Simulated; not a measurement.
The multiplicity was assumed; other spin states weren't computed. def2 core potentials replace the inner electrons of Hf.

Species: Hf6O4(OH)4(CH2=CHCO2)12 (charge 0, multiplicity 1).

The numbers are results of PBE-D3(BJ)/def2-SVP, not measurements. No frequencies were computed at this level.

Input:
```yaml
crystal:
  periodic: [false, false, false]
  atoms:
    - { symbol: Hf, position_ang: [2.50359, 0.108715, 0.01062] }
    - { symbol: Hf, position_ang: [-0.006748, 2.550809, 0.007263] }
    - { symbol: Hf, position_ang: [-0.012963, 0.103856, 2.504689] }
    - { symbol: Hf, position_ang: [-2.532389, 0.095084, 0.022174] }
    - { symbol: Hf, position_ang: [-0.014738, -2.377589, -0.03247] }
    - { symbol: Hf, position_ang: [0.013723, 0.108938, -2.482481] }
    - { symbol: O, position_ang: [1.37598, 1.435998, 1.353141] }
    - { symbol: H, position_ang: [1.911158, 2.01938, 1.916692] }
    - { symbol: O, position_ang: [1.152354, 1.19041, -1.152794] }
    - { symbol: O, position_ang: [1.115834, -1.052528, 1.149123] }
    - { symbol: O, position_ang: [1.345919, -1.288708, -1.348374] }
    - { symbol: H, position_ang: [1.947639, -1.834597, -1.946935] }
    - { symbol: O, position_ang: [-1.107174, 1.212931, 1.140095] }
    - { symbol: O, position_ang: [-1.412912, 1.480079, -1.372679] }
    - { symbol: H, position_ang: [-1.959889, 2.024713, -1.901946] }
    - { symbol: O, position_ang: [-1.381298, -1.287032, 1.373029] }
    - { symbol: H, position_ang: [-1.961699, -1.884075, 1.926562] }
    - { symbol: O, position_ang: [-1.156781, -1.054839, -1.162737] }
    - { symbol: O, position_ang: [3.503533, 2.024, -0.012502] }
    - { symbol: O, position_ang: [1.919228, 3.581884, -0.028112] }
    - { symbol: C, position_ang: [3.127914, 3.223061, -0.005439] }
    - { symbol: C, position_ang: [4.233823, 4.319214, -0.017057] }
    - { symbol: C, position_ang: [5.502109, 4.102507, 0.026884] }
    - { symbol: H, position_ang: [3.800091, 5.354305, 0.000106] }
    - { symbol: H, position_ang: [5.95464, 3.153504, 0.010834] }
    - { symbol: H, position_ang: [6.212819, 4.963625, 0.025859] }
    - { symbol: O, position_ang: [3.506189, 0.074638, 1.90634] }
    - { symbol: O, position_ang: [1.928581, 0.087286, 3.521901] }
    - { symbol: C, position_ang: [3.129766, 0.074283, 3.154248] }
    - { symbol: C, position_ang: [4.205442, 0.102504, 4.22547] }
    - { symbol: C, position_ang: [3.996548, 0.006928, 5.555509] }
    - { symbol: H, position_ang: [5.26195, 0.16453, 3.829838] }
    - { symbol: H, position_ang: [2.994011, -0.105653, 5.977388] }
    - { symbol: H, position_ang: [4.862966, 0.026904, 6.224986] }
    - { symbol: O, position_ang: [3.494714, -1.846541, -0.006056] }
    - { symbol: O, position_ang: [1.91919, -3.438664, -0.024523] }
    - { symbol: C, position_ang: [3.147956, -3.060574, -0.021588] }
    - { symbol: C, position_ang: [4.205081, -4.153865, 0.018648] }
    - { symbol: C, position_ang: [4.020006, -5.437748, -0.000959] }
    - { symbol: H, position_ang: [5.248126, -3.747778, -0.042339] }
    - { symbol: H, position_ang: [3.010757, -5.891994, 0.012714] }
    - { symbol: H, position_ang: [4.853609, -6.138101, 0.005617] }
    - { symbol: O, position_ang: [3.500546, 0.105597, -1.920436] }
    - { symbol: O, position_ang: [1.930906, 0.089195, -3.521302] }
    - { symbol: C, position_ang: [3.149584, 0.100822, -3.150739] }
    - { symbol: C, position_ang: [4.219359, 0.099625, -4.228741] }
    - { symbol: C, position_ang: [5.519564, 0.009327, -4.046245] }
    - { symbol: H, position_ang: [3.840183, 0.186703, -5.229058] }
    - { symbol: H, position_ang: [6.007284, -0.101144, -3.029622] }
    - { symbol: H, position_ang: [6.195387, 0.008337, -4.859905] }
    - { symbol: O, position_ang: [-0.016474, 3.635434, 1.932456] }
    - { symbol: O, position_ang: [-0.0347, 2.051421, 3.495108] }
    - { symbol: C, position_ang: [0.007087, 3.227949, 3.141385] }
    - { symbol: C, position_ang: [-0.00049, 4.318849, 4.224338] }
    - { symbol: C, position_ang: [0.094964, 4.117887, 5.485019] }
    - { symbol: H, position_ang: [-0.094873, 5.300146, 3.839428] }
    - { symbol: H, position_ang: [0.198655, 3.127864, 5.946156] }
    - { symbol: H, position_ang: [0.068519, 4.948871, 6.215885] }
    - { symbol: O, position_ang: [-1.976127, 3.582705, 0.01373] }
    - { symbol: O, position_ang: [-3.521105, 2.020646, 0.017148] }
    - { symbol: C, position_ang: [-3.137389, 3.2131, 0.011479] }
    - { symbol: C, position_ang: [-4.215928, 4.317896, -0.028673] }
    - { symbol: C, position_ang: [-5.551379, 4.117806, -0.008213] }
    - { symbol: H, position_ang: [-3.816088, 5.340477, -0.014425] }
    - { symbol: H, position_ang: [-5.988504, 3.119184, 0.00342] }
    - { symbol: H, position_ang: [-6.226663, 4.965325, 0.042899] }
    - { symbol: O, position_ang: [-0.039881, 3.601112, -1.939286] }
    - { symbol: O, position_ang: [-0.035399, 2.050765, -3.501134] }
    - { symbol: C, position_ang: [-0.003585, 3.237462, -3.125965] }
    - { symbol: C, position_ang: [-0.011546, 4.29371, -4.251812] }
    - { symbol: C, position_ang: [0.063967, 5.636198, -4.018065] }
    - { symbol: H, position_ang: [-0.076194, 3.909852, -5.257117] }
    - { symbol: H, position_ang: [0.191695, 6.0379, -3.045191] }
    - { symbol: H, position_ang: [0.092677, 6.307011, -4.886129] }
    - { symbol: O, position_ang: [-1.979405, 0.063829, 3.502787] }
    - { symbol: O, position_ang: [-3.510599, 0.07985, 1.962461] }
    - { symbol: C, position_ang: [-3.136366, 0.093504, 3.125322] }
    - { symbol: C, position_ang: [-4.226598, 0.112333, 4.212636] }
    - { symbol: C, position_ang: [-5.561778, 0.039532, 4.023468] }
    - { symbol: H, position_ang: [-3.846902, 0.192759, 5.208675] }
    - { symbol: H, position_ang: [-6.001274, -0.050648, 3.035032] }
    - { symbol: H, position_ang: [-6.236589, 0.004475, 4.855502] }
    - { symbol: O, position_ang: [-0.017122, -1.894652, 3.51969] }
    - { symbol: O, position_ang: [-0.002013, -3.444516, 1.945566] }
    - { symbol: C, position_ang: [-0.00421, -3.096218, 3.142092] }
    - { symbol: C, position_ang: [0.00639, -4.132944, 4.212041] }
    - { symbol: C, position_ang: [0.096476, -5.423734, 4.009447] }
    - { symbol: H, position_ang: [-0.10462, -3.74568, 5.233664] }
    - { symbol: H, position_ang: [0.164553, -5.878661, 3.02644] }
    - { symbol: H, position_ang: [0.043084, -6.133874, 4.846608] }
    - { symbol: O, position_ang: [-3.552313, -1.853145, 0.020301] }
    - { symbol: O, position_ang: [-1.952173, -3.451536, -0.010413] }
    - { symbol: C, position_ang: [-3.130869, -3.048495, -0.007568] }
    - { symbol: C, position_ang: [-4.27013, -4.098793, 0.028325] }
    - { symbol: C, position_ang: [-4.050842, -5.450294, 0.013201] }
    - { symbol: H, position_ang: [-5.233904, -3.728386, -0.004857] }
    - { symbol: H, position_ang: [-3.047489, -5.896304, -0.00696] }
    - { symbol: H, position_ang: [-4.890534, -6.133038, 0.009905] }
    - { symbol: O, position_ang: [-3.567415, 0.04156, -1.923923] }
    - { symbol: O, position_ang: [-1.98741, 0.087946, -3.521284] }
    - { symbol: C, position_ang: [-3.187011, 0.097226, -3.162395] }
    - { symbol: C, position_ang: [-4.213978, 0.089826, -4.217859] }
    - { symbol: C, position_ang: [-4.043096, 0.010281, -5.535118] }
    - { symbol: H, position_ang: [-5.216135, 0.136309, -3.845723] }
    - { symbol: H, position_ang: [-3.053323, -0.0787, -6.002064] }
    - { symbol: H, position_ang: [-4.863078, 0.032558, -6.211584] }
    - { symbol: O, position_ang: [0.017078, -3.426416, -1.932288] }
    - { symbol: O, position_ang: [0.020374, -1.806695, -3.497562] }
    - { symbol: C, position_ang: [-0.017482, -3.034256, -3.138276] }
    - { symbol: C, position_ang: [0.018981, -4.145204, -4.210463] }
    - { symbol: C, position_ang: [0.078522, -3.96074, -5.532167] }
    - { symbol: H, position_ang: [-0.140324, -5.145355, -3.856224] }
    - { symbol: H, position_ang: [0.188937, -2.936278, -5.999873] }
    - { symbol: H, position_ang: [0.040039, -4.763568, -6.239512] }
basis:
  gaussian: { orbitals: def2-svp }
hamiltonian:
  xc: pbe
  dispersion: d3bj
relax:
  max_steps: 150
  f_tol: 0.02
scf:
  lower_state_search: light
```

Output:

```
[...]
these checks for a lower state are left out or cut short: starts, cluster_reference, orbital_swaps, neighbouring_geometries, increment
14468 factors; their error is unknown
1.11 GiB of the device are held for the grids
31.97 GiB of device memory are held for the factors and their scratch space
mean field -111196.48565188 eV, -4086.3954760215 hartree, gradient 2.2e-5 eV, S^2 0.000000; 0 other end points of the search recorded, 0 dependent functions left out
reference -111196.48581858 eV, -4086.3954821475 hartree; 292, 292 occupied and 1052, 1052 virtual orbitals, 14468 factors
relax step  13: F+E_penalty+E_count = -111202.18806944 eV  Δ(F+E_penalty+E_count) = -5.065e-4 eV  max|allowed force component| = 3.190e-2 eV/Å  Δτ_max = 0.0187 Å  (40 SCF iters, accepted)
these checks for a lower state are left out or cut short: starts, cluster_reference, orbital_swaps, neighbouring_geometries, increment
14468 factors; their error is unknown
1.11 GiB of the device are held for the grids
31.98 GiB of device memory are held for the factors and their scratch space
mean field -111196.48421876 eV, -4086.3954233554 hartree, gradient 2.2e-5 eV, S^2 0.000000; 0 other end points of the search recorded, 0 dependent functions left out
reference -111196.48438543 eV, -4086.3954294805 hartree; 292, 292 occupied and 1052, 1052 virtual orbitals, 14468 factors
relax step  14: F+E_penalty+E_count = -111202.18836379 eV  Δ(F+E_penalty+E_count) = -2.943e-4 eV  max|allowed force component| = 1.516e-2 eV/Å  Δτ_max = 0.0205 Å  (40 SCF iters, accepted)
14468 factors; their error is unknown
1.11 GiB of the device are held for the grids
31.98 GiB of device memory are held for the factors and their scratch space
mean field evaluation 128: about -111197.5089 eV, gradient 2.0e-3 eV
mean field evaluation 160: about -111196.4842 eV, gradient 1.5e-3 eV
mean field -111196.48421876 eV, -4086.3954233555 hartree, gradient 2.1e-5 eV, S^2 0.000000; 1 other end points of the search recorded, 0 dependent functions left out
reference -111196.48438544 eV, -4086.3954294806 hartree; 292, 292 occupied and 1052, 1052 virtual orbitals, 14468 factors
Total energy: -111202.18853046 eV, -4086.6050529440 hartree
Atom 0 at     2.510924     0.077802    -0.000235 Å, force    -0.002463    -0.003631    -0.001250 eV/Å
Atom 1 at     0.003652     2.588952    -0.005713 Å, force     0.000485    -0.000304    -0.004360 eV/Å
Atom 2 at     0.000230     0.082412     2.506806 Å, force    -0.002441     0.008120     0.001853 eV/Å
Atom 3 at    -2.507251     0.081717    -0.003512 Å, force     0.006021    -0.003386    -0.000571 eV/Å
Atom 4 at    -0.000250    -2.428926     0.001071 Å, force     0.000480    -0.000990     0.004916 eV/Å
Atom 5 at     0.004124     0.075931    -2.510955 Å, force    -0.002624    -0.002324     0.000415 eV/Å
Atom 6 at     1.410283     1.489233     1.404477 Å, force    -0.001615    -0.000751     0.001246 eV/Å
Atom 7 at     1.971282     2.050240     1.967610 Å, force     0.000309    -0.000155    -0.000671 eV/Å
Atom 8 at     1.046984     1.120950    -1.046341 Å, force     0.000074     0.000838     0.000657 eV/Å
Atom 9 at     1.044115    -0.963598     1.044329 Å, force     0.002337    -0.001817    -0.004913 eV/Å
Atom 10 at     1.410243    -1.332044    -1.407038 Å, force     0.000241     0.001355     0.000632 eV/Å
Atom 11 at     1.971958    -1.894591    -1.967902 Å, force    -0.000575    -0.000128    -0.000172 eV/Å
Atom 12 at    -1.041670     1.125564     1.039474 Å, force    -0.000932    -0.001964     0.001207 eV/Å
Atom 13 at    -1.404758     1.485910    -1.413039 Å, force     0.001798     0.001274    -0.001173 eV/Å
Atom 14 at    -1.966070     2.047197    -1.975569 Å, force    -0.000444    -0.000739     0.000352 eV/Å
Atom 15 at    -1.408267    -1.325403     1.407666 Å, force     0.000102     0.000253    -0.000764 eV/Å
Atom 16 at    -1.971087    -1.887279     1.968086 Å, force     0.000154     0.000101     0.000189 eV/Å
Atom 17 at    -1.041779    -0.965402    -1.045429 Å, force    -0.004902     0.004337     0.000910 eV/Å
Atom 18 at     3.569507     2.037311    -0.065693 Å, force    -0.001087     0.004725     0.002459 eV/Å
Atom 19 at     1.969893     3.649891    -0.070376 Å, force    -0.002088     0.003446    -0.000196 eV/Å
Atom 20 at     3.181071     3.250432    -0.151801 Å, force     0.002749    -0.010303    -0.003267 eV/Å
Atom 21 at     4.212076     4.308471    -0.358701 Å, force     0.001191    -0.002069     0.003460 eV/Å
Atom 22 at     5.519851     4.024591    -0.499082 Å, force    -0.001508     0.005773     0.003040 eV/Å
Atom 23 at     3.826277     5.338872    -0.399595 Å, force    -0.000033     0.000572    -0.000597 eV/Å
Atom 24 at     5.862885     2.978428    -0.455880 Å, force    -0.002241    -0.001057    -0.001907 eV/Å
Atom 25 at     6.267095     4.816828    -0.658687 Å, force     0.003204     0.000402    -0.002785 eV/Å
Atom 26 at     3.572334     0.017127     1.964392 Å, force    -0.001405     0.000198     0.006299 eV/Å
Atom 27 at     1.960695     0.020863     3.564921 Å, force    -0.003356    -0.000349     0.002045 eV/Å
Atom 28 at     3.174332    -0.056099     3.176947 Å, force     0.001070    -0.003066    -0.014204 eV/Å
Atom 29 at     4.236404    -0.238716     4.207993 Å, force    -0.000600     0.001889     0.007463 eV/Å
Atom 30 at     3.956873    -0.368511     5.517860 Å, force     0.003197     0.003623    -0.002994 eV/Å
Atom 31 at     5.266355    -0.270411     3.820059 Å, force     0.000146    -0.001652     0.001122 eV/Å
Atom 32 at     2.910833    -0.335678     5.862455 Å, force    -0.000876    -0.000964    -0.001589 eV/Å
Atom 33 at     4.752538    -0.509741     6.265159 Å, force     0.001143    -0.002162     0.003074 eV/Å
Atom 34 at     3.570819    -1.889844     0.069378 Å, force     0.001567     0.002459    -0.000542 eV/Å
Atom 35 at     1.958445    -3.489770     0.065914 Å, force     0.003251     0.000162    -0.001246 eV/Å
Atom 36 at     3.171708    -3.101137     0.149565 Å, force    -0.007144     0.000121     0.000910 eV/Å
Atom 37 at     4.231011    -4.132006     0.350959 Å, force     0.000328    -0.001861    -0.001431 eV/Å
Atom 38 at     3.948436    -5.439913     0.492485 Å, force     0.000486     0.002586    -0.003721 eV/Å
Atom 39 at     5.261263    -3.745359     0.387420 Å, force     0.000723    -0.000854     0.001260 eV/Å
Atom 40 at     2.901961    -5.782628     0.454154 Å, force    -0.000299     0.000291     0.001883 eV/Å
Atom 41 at     4.741215    -6.187283     0.648540 Å, force     0.001831    -0.002737     0.002328 eV/Å
Atom 42 at     3.570914     0.133642    -1.959603 Å, force     0.000395     0.000626     0.003215 eV/Å
Atom 43 at     1.970470     0.139399    -3.571371 Å, force     0.003060     0.000312     0.001133 eV/Å
Atom 44 at     3.182217     0.218282    -3.172546 Å, force    -0.006027    -0.000829    -0.004128 eV/Å
Atom 45 at     4.212618     0.419021    -4.232380 Å, force    -0.000320    -0.001397    -0.000347 eV/Å
Atom 46 at     5.520859     0.558338    -3.950380 Å, force    -0.002243    -0.003185     0.001654 eV/Å
Atom 47 at     3.825281     0.457363    -5.262313 Å, force     0.000699     0.000696    -0.000389 eV/Å
Atom 48 at     5.863816     0.518199    -2.904056 Å, force     0.001457     0.002018     0.000399 eV/Å
Atom 49 at     6.268028     0.714489    -4.743312 Å, force     0.003050     0.001671    -0.001881 eV/Å
Atom 50 at    -0.059873     3.653933     1.955655 Å, force    -0.000567    -0.003840     0.007908 eV/Å
Atom 51 at    -0.064429     2.045781     3.559783 Å, force     0.001014    -0.010974     0.000405 eV/Å
Atom 52 at    -0.142712     3.258064     3.168333 Å, force    -0.001845     0.014755    -0.010819 eV/Å
Atom 53 at    -0.340181     4.321462     4.195629 Å, force     0.002945    -0.001213    -0.002664 eV/Å
Atom 54 at    -0.485134     4.042655     5.503924 Å, force     0.004548    -0.002090     0.000013 eV/Å
Atom 55 at    -0.370897     5.350855     3.806242 Å, force    -0.000603     0.000333    -0.001548 eV/Å
Atom 56 at    -0.452744     2.996675     5.848719 Å, force    -0.002017    -0.000380     0.002791 eV/Å
Atom 57 at    -0.638438     4.838106     6.248964 Å, force    -0.002138     0.002246     0.004541 eV/Å
Atom 58 at    -1.962281     3.650812     0.056303 Å, force     0.001873     0.002222    -0.001374 eV/Å
Atom 59 at    -3.564916     2.041338     0.052275 Å, force     0.000556     0.004198    -0.002168 eV/Å
Atom 60 at    -3.174608     3.254342     0.133073 Å, force    -0.001250    -0.009607     0.008992 eV/Å
Atom 61 at    -4.204137     4.316092     0.327074 Å, force    -0.003156     0.002121    -0.005173 eV/Å
Atom 62 at    -5.513863     4.037274     0.459282 Å, force     0.003265     0.002481     0.002388 eV/Å
Atom 63 at    -3.815154     5.345441     0.365130 Å, force    -0.000954    -0.000245     0.000005 eV/Å
Atom 64 at    -5.859948     2.991932     0.420424 Å, force     0.001781    -0.000743    -0.001125 eV/Å
Atom 65 at    -6.259571     4.832786     0.609486 Å, force    -0.003302     0.000610     0.001339 eV/Å
Atom 66 at     0.064735     3.641794    -1.967709 Å, force    -0.000037     0.000866     0.001195 eV/Å
Atom 67 at     0.067330     2.038415    -3.576458 Å, force    -0.000193     0.003441    -0.000800 eV/Å
Atom 68 at     0.140181     3.251733    -3.180860 Å, force     0.004771    -0.008423     0.003597 eV/Å
Atom 69 at     0.320130     4.281619    -4.244436 Å, force    -0.003233     0.006739    -0.001202 eV/Å
Atom 70 at     0.440962     5.592793    -3.966904 Å, force     0.005798    -0.002271    -0.002498 eV/Å
Atom 71 at     0.356414     3.892357    -5.273754 Å, force    -0.000193    -0.000289     0.000781 eV/Å
Atom 72 at     0.404733     5.939241    -2.921558 Å, force    -0.003069    -0.002047     0.000156 eV/Å
Atom 73 at     0.580346     6.339292    -4.763691 Å, force    -0.000518     0.002844    -0.000784 eV/Å
Atom 74 at    -1.965217     0.147086     3.570130 Å, force    -0.000175     0.002006     0.000695 eV/Å
Atom 75 at    -3.564913     0.148180     1.957491 Å, force    -0.000158    -0.001287    -0.000739 eV/Å
Atom 76 at    -3.176108     0.233663     3.170309 Å, force    -0.001219    -0.000721    -0.000631 eV/Å
Atom 77 at    -4.205925     0.445940     4.228621 Å, force     0.001462    -0.001743     0.000188 eV/Å
Atom 78 at    -5.512843     0.594145     3.945099 Å, force     0.001129    -0.002262     0.000966 eV/Å
Atom 79 at    -3.819877     0.485101     5.259023 Å, force     0.001359    -0.000069    -0.000370 eV/Å
Atom 80 at    -5.855599     0.553004     2.898761 Å, force    -0.000627     0.002025    -0.000561 eV/Å
Atom 81 at    -6.259109     0.758720     4.737238 Å, force    -0.003106     0.001865    -0.000025 eV/Å
Atom 82 at     0.060823    -1.881184     3.573484 Å, force    -0.000100    -0.006440    -0.003249 eV/Å
Atom 83 at     0.059452    -3.485013     1.964781 Å, force     0.000141    -0.000708    -0.005221 eV/Å
Atom 84 at     0.140899    -3.093776     3.176940 Å, force    -0.000089     0.014288     0.004982 eV/Å
Atom 85 at     0.339123    -4.121582     4.239749 Å, force    -0.000246    -0.010876    -0.001158 eV/Å
Atom 86 at     0.483906    -5.430110     3.961348 Å, force    -0.001202     0.004601     0.000816 eV/Å
Atom 87 at     0.370784    -3.732230     5.269185 Å, force     0.000959    -0.002212    -0.000266 eV/Å
Atom 88 at     0.451358    -5.776121     2.915717 Å, force     0.000655     0.003629     0.000336 eV/Å
Atom 89 at     0.638059    -6.175262     4.756587 Å, force     0.001625    -0.001372     0.003400 eV/Å
Atom 90 at    -3.571585    -1.881924    -0.063520 Å, force     0.002996    -0.003251    -0.000941 eV/Å
Atom 91 at    -1.962431    -3.485134    -0.062256 Å, force     0.004488    -0.000143     0.000823 eV/Å
Atom 92 at    -3.175211    -3.094638    -0.140387 Å, force    -0.004093     0.006348    -0.001004 eV/Å
Atom 93 at    -4.238698    -4.123324    -0.329396 Å, force    -0.002335    -0.000238     0.001903 eV/Å
Atom 94 at    -3.961533    -5.432952    -0.465230 Å, force     0.000491    -0.001451    -0.001400 eV/Å
Atom 95 at    -5.267943    -3.733488    -0.361589 Å, force     0.000689    -0.000765    -0.000236 eV/Å
Atom 96 at    -2.916154    -5.779620    -0.433040 Å, force     0.000699     0.001606     0.000876 eV/Å
Atom 97 at    -4.758264    -6.177899    -0.612606 Å, force    -0.001758    -0.003643    -0.000258 eV/Å
Atom 98 at    -3.567798     0.012965    -1.969579 Å, force     0.002188    -0.000871    -0.006812 eV/Å
Atom 99 at    -1.956082     0.012640    -3.570085 Å, force     0.005814     0.000932    -0.003153 eV/Å
Atom 100 at    -3.169240    -0.067047    -3.181457 Å, force    -0.004707     0.002803     0.015161 eV/Å
Atom 101 at    -4.230402    -0.261737    -4.211493 Å, force     0.001902    -0.000553    -0.004875 eV/Å
Atom 102 at    -3.950194    -0.396765    -5.520619 Å, force    -0.001642     0.007720    -0.000991 eV/Å
Atom 103 at    -5.259980    -0.297736    -3.822965 Å, force    -0.000743    -0.002049    -0.003106 eV/Å
Atom 104 at    -2.904393    -0.357659    -5.865495 Å, force    -0.000428    -0.003804     0.003274 eV/Å
Atom 105 at    -4.744547    -0.546493    -6.267676 Å, force    -0.001730    -0.003408    -0.001065 eV/Å
Atom 106 at    -0.063249    -3.496438    -1.963238 Å, force     0.000678     0.001172    -0.000222 eV/Å
Atom 107 at    -0.056783    -1.886792    -3.566068 Å, force     0.002321     0.001642     0.000621 eV/Å
Atom 108 at    -0.145681    -3.098635    -3.175142 Å, force    -0.008418    -0.001744     0.002281 eV/Å
Atom 109 at    -0.359007    -4.158474    -4.203134 Å, force     0.005428    -0.002385     0.000444 eV/Å
Atom 110 at    -0.505487    -3.877051    -5.510676 Å, force    -0.000390     0.004080     0.000597 eV/Å
Atom 111 at    -0.400807    -5.187926    -3.814761 Å, force     0.000077     0.000309    -0.001086 eV/Å
Atom 112 at    -0.462425    -2.831199    -5.854719 Å, force    -0.000262     0.000409    -0.001138 eV/Å
Atom 113 at    -0.671446    -4.669447    -6.256285 Å, force    -0.001475    -0.003349    -0.001832 eV/Å
Dipole moment:    -0.005347    -0.136764     0.002893 e Å
```
